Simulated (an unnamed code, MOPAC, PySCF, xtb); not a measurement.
Complex: H2 (SMILES [H][H]) (first 2 atoms) with C3H6O (SMILES CC(C)=O); geometry from B3LYP-D3(BJ)/def2-TZVP, rigid monomers moved along the line of their centres of mass till H2···O6 is 2.96 Å.
(charge 0, multiplicity 1):
```xyz
12

H     -0.34820    -0.23172    -0.37030
H     -0.25523    -0.43205     0.34241
C      0.53916    -0.23336     5.52166
C      0.34956     0.06572     4.05136
C      0.41159     1.52148     3.64698
O      0.15819    -0.81411     3.24382
H      1.53057     0.09590     5.84366
H     -0.18820     0.32155     6.11929
H      0.43122    -1.29992     5.70335
H      0.31352     1.61759     2.56859
H     -0.39053     2.07776     4.13913
H      1.35338     1.96741     3.97603
```

Interaction energies are E(AB) − E(A) − E(B) at the monomers' geometry in the complex; basis-set methods are counterpoise corrected. Rows marked so take none.

Correlated levels freeze the cores. Rows in 3-21G, 6-311+G** carry no dispersion term and start afresh at each structure. The state that PM3 reach isn't checked.

Programs: unnamed code (Gaussian orbitals); MOPAC for PM3 (differences of heats of formation); PySCF for 3-21G rows, 6-311+G** rows, the dispersion terms; xtb for the GFN methods. Values without a source in brackets are computed.

```json
[
 {"level": "PM3", "interaction energy (kcal/mol)": "-0.08"},
 {"level": "GFN1-xTB", "interaction energy (kcal/mol)": "-0.49"},
 {"level": "HF/3-21G (no counterpoise)", "interaction energy (kcal/mol)": "-1.06"},
 {"level": "PBE/def2-TZVPPD", "interaction energy (kcal/mol)": "-0.64"},
 {"level": "r2SCAN-D3(BJ)/def2-TZVPPD", "interaction energy (kcal/mol)": "-0.60"},
 {"level": "B3LYP/3-21G (no counterpoise)", "interaction energy (kcal/mol)": "-1.45"},
 {"level": "B3LYP/6-311+G** (no counterpoise)", "interaction energy (kcal/mol)": "___"},
 {"level": "wB97X-V/def2-TZVPPD", "interaction energy (kcal/mol)": "___"},
 {"level": "CCSD(T)/aug-cc-pVDZ", "interaction energy (kcal/mol)": "-0.62"}
]
```

### Question
Complete the blanks.

### Answer

- B3LYP/6-311+G** (no counterpoise), interaction energy (kcal/mol): -0.33
- wB97X-V/def2-TZVPPD, interaction energy (kcal/mol): -0.75

The unnamed code is an electronic-structure program.
